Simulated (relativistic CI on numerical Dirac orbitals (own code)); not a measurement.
Method of calculation: Dirac-Coulomb-Breit CI, separate exchange-only KLI orbitals for each configuration, a model potential for QED, unscaled Slater integrals (own radial code, finite nucleus).

The strongest absorption lines from the ground level of an ion, among the configurations computed and to levels below about 3970 eV (vacuum wavelength in nm, gf): 0.87807 (0.0031), 0.88128 (0.0033), 1.2198 (1.6), 1.2416 (0.012), 1.2461 (1.7), 1.2814 (0.013), 1.3146 (0.002), 1.3215 (0.43).

Q: Which ion is it?
A. Bh⁸¹⁺
B. Bh⁸⁵⁺
C. Fm⁷⁶⁺
D. Bh⁸³⁺

A: D. Bh⁸³⁺ has 24 electrons and the ground level 3s2 3p6 3d6 3F_4; the strongest line goes to 3s2 3p5 3d7 3F°_4. The pattern of lines fixes the number of electrons, and along that sequence the line energies rise steadily with the charge (about as its square where n changes within one kind of shell, about linearly where n is kept but much faster in heavy ions where fine structure, which grows about as Z⁴, sets the gap, and irregularly where shells cross), which fixes Z. Configurations outside the model, such as inner-shell arrays, can give stronger lines. At this charge energies of transitions that change n are usually good to better than 1 %, and those within a shell (Δn = 0) to a few per cent.

LS names give the leading component of a level, which can be under half, so a name can repeat, a term be missing and a line seem to break the LS rules.

The calculation behind this needed 2.4 s on one thread (processor not recorded).
